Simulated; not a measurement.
Reactions of CH2BBrO (`O=CBBr`).

Isolated molecules relaxed with PBE0-D4/def2-TZVP; ΔE leaves out vibrations. CCSD(T)/CBS is the MP2 limit (def2-TZVPP, def2-QZVPP) plus CCSD(T) − MP2 in def2-TZVPP, frozen cores. Functionals use def2-TZVPP. B3LYP here is the variant with VWN-RPA as its local correlation; programs differ in this. Elements past krypton have def2 core potentials. For Br, Ge, In, Te outer-core shells are correlated without core-valence functions, which leaves a few kJ/mol of doubt a bond. Scalar relativity is left out up to krypton. One conformer a species, not always the lowest. Close contacts that the SMILES don't draw, and that count in the energies: B···O 1.95 Å in `O=CB[SiH2]F`.

```csv
reaction,CCSD(T)/CBS(def2) (kcal/mol)
`O=CBBr` + `O[SiH2][SiH2]O` → `O=CO[SiH2][SiH2]O` + `BBr`,?
`O=CBBr` + `C=[CH][AlH2]` → `O=C/C=[CH]/[AlH2]` + `BBr`,-2.8
`O=CBBr` + `[F][GeH3]` → `O=C[BH][GeH3]` + `FBr`,91.9
`O=CBBr` + `FC([SiH3])(Cl)Br` → `O=CB[SiH3]` + `FC(Cl)(Br)Br`,40.7
`O=CBBr` + `[SiH3][GeH2][Cl]` → `ClBBr` + `O=[CH][GeH2][SiH3]`,-1.1
`O=CBBr` + `FC([SiH3])[TeH]` → `O=CB[TeH]` + `FC([SiH3])Br`,5.4
`O=CBBr` + `COC(C)=N` → `COBBr` + `CC(=N)C=O`,?
`O=CBBr` + `C=C[SiH]([SiH3])[SiH3]` → `C=CBBr` + `O=C[SiH]([SiH3])[SiH3]`,-6.1
`O=CBBr` + `[CH3][Al]([NH2])[SiH2]F` → `O=CB[SiH2]F` + `[CH3][Al]([NH2])[Br]`,-19.0
`O=CBBr` + `[OH][In]([Cl])[Br]` → `O=CBCl` + `[OH][In]([Br])[Br]`,?
```

(1) Fill in the missing values. (Best estimate.)

Largest T1 diagnostic: 0.021, for `O=CB[SiH3]`.

Results:

(1) The program gave: `O=CBBr` + `O[SiH2][SiH2]O` → `O=CO[SiH2][SiH2]O` + `BBr`: -13.1 kcal/mol; `O=CBBr` + `COC(C)=N` → `COBBr` + `CC(=N)C=O`: -34.6 kcal/mol; `O=CBBr` + `[OH][In]([Cl])[Br]` → `O=CBCl` + `[OH][In]([Br])[Br]`: -6.3 kcal/mol.

Wall times of runs on species here (2 to 15 atoms): PBE0-D4/def2-TZVPP single point (30 runs), 0.45 to 8.5 s each on 2 to 4 threads, plus one NVIDIA H100 GPU for 2 of the runs; PBE0-D4/def2-TZVP vibrational analysis (22 runs), 7 s to 4.5 min each on 2 to 4 threads. They ran on various AMD EPYC, Arm Neoverse and Intel Xeon processors (where recorded). Some hosts and some GPUs were shared, and the program was a development build.
